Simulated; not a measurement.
`B/C=C(\C)O` + HBr → `C/C(O)=C/Br` + BH₃  (substitution at a C–B bond)

Isolated molecules relaxed with PBE0-D4/def2-TZVP; ΔE leaves out vibrations. CCSD(T)/CBS is the MP2 limit (def2-TZVPP, def2-QZVPP) plus CCSD(T) − MP2 in def2-TZVPP, frozen cores. This one scheme is used for every species. Double bonds are as drawn, so ΔE can hold a change between cis and trans. For Br outer-core shells are correlated without core-valence functions, which leaves a few kJ/mol of doubt a bond. Scalar relativity is left out up to krypton. Each species was taken in one conformer, which may not be the lowest.

```csv
level,ΔE (kJ/mol)
MP2/def2-TZVPP,88.5
SCS-MP2/def2-QZVPP,86.0
```

Q: What does CCSD(T)/CBS give? (Best estimate.)

A: Computed: +91.5 kJ/mol. The listed levels differ from it by -3.0, -5.5 kJ/mol.

Largest T1 diagnostic among the species: 0.013.

CCSD(T)/CBS has its own doubt, a few kJ/mol and more with outer-core shells, so smaller differences from it don't rank the levels.

Wall times of runs on species here: MP2/def2-QZVPP single point (2 runs), 7 to 29 s each. They ran on 4 threads of AMD EPYC 9R45 or Arm Neoverse V1. Shared hosts; development build.
